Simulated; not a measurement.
Results of a calculation; reference values are marked as such.
Q: Coherent X-ray form factor from a spherical all-electron density. Code: a radial shooting solver on a logarithmic mesh with Libxc functionals. Model: Dirac Kohn-Sham, PBEsol, spin-unpolarised, spherical densities, finite nucleus; Fermi nuclear charge, rms radius of each element as measured or else 0.836 A^(1/3) + 0.57 fm.

| sin(theta)/lambda (1/angstrom) | f0 (electrons) |
|---|---|
| 0.05 | 82.205 |
| 0.1 | 79.983 |
| 0.15 | 76.740 |
| 0.2 | 72.961 |
| 0.25 | 69.043 |
| 0.3 | 65.237 |
| 0.4 | 58.324 |
| 0.5 | 52.370 |
| 0.6 | 47.247 |
| 0.8 | 39.078 |
| 1 | 32.896 |
| 1.25 | 26.824 |
| 1.5 | 22.134 |
| 2 | 16.395 |

The species is in the configuration that NIST lists as its ground one. Which atom or ion scatters so?

A: The francium ion Fr4+, [Hg] 6p3. Extrapolating in s^2 from the first two rows gives f0(0) = 82.9, near the electron count 83; among species with that count, the fall with angle is slower the higher Z, and the table is that of Z = 87; from so few rows the species is fixed only to a neighbour or two.

Run time: the run behind this took 0.23 s (wall time) on one thread (processor not recorded).
